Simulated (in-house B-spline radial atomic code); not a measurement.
Spin-orbit splittings of orbital energies (j = l + 1/2 less j = l - 1/2) and ratios of mean radii (lower j over upper j) along the 27-electron series, configuration [Ar] 3d9. Computed with a B-spline radial code for spherical atoms: Dirac-Hartree-Fock, average of the configuration, finite nuclei.

```csv
ion,Z,splitting of 3p (eV),radius ratio of 3p,splitting of 3d (eV),radius ratio of 3d,splitting of 2p (eV),radius ratio of 2p
Cf71+,98,1326.4,0.87287,262.82,0.95829,5309.66,0.78905
Es72+,99,?,?,?,?,?,?
Fm73+,100,?,?,?,?,?,?
Md74+,101,1560.81,0.86257,302.51,0.95551,6209.07,0.77258
No75+,102,1647.08,0.85897,316.71,0.95456,6539.33,0.76685
Lr76+,103,1737.73,0.85528,331.43,0.9536,6886.05,0.761
```

Q: Fill in the row of Es72+.

A: splitting of 3p (eV): 1400.69; radius ratio of 3p: 0.86951; splitting of 3d (eV): 275.57; radius ratio of 3d: 0.95738; splitting of 2p (eV): 5595.03; radius ratio of 2p: 0.78368.

Q: Fill in the row of Fm73+.

A: splitting of 3p (eV): 1478.75; radius ratio of 3p: 0.86608; splitting of 3d (eV): 288.8; radius ratio of 3d: 0.95645; splitting of 2p (eV): 5894.55; radius ratio of 2p: 0.77819.

Q: With what power of Z does the column «splitting of 3d (eV)» change over this range?

A: A fit of the logarithm of its size against log Z from Z = 98 to 103 has slope 4.66. An unscreened hydrogenic electron would give 4 at low Z; screening makes the apparent power larger near the neutral end, and relativity raises it again at high Z.

Cost: 6 timed runs behind this took 0.29 to 0.86 s of wall time each (median 0.69 s), on one thread (processor not recorded).
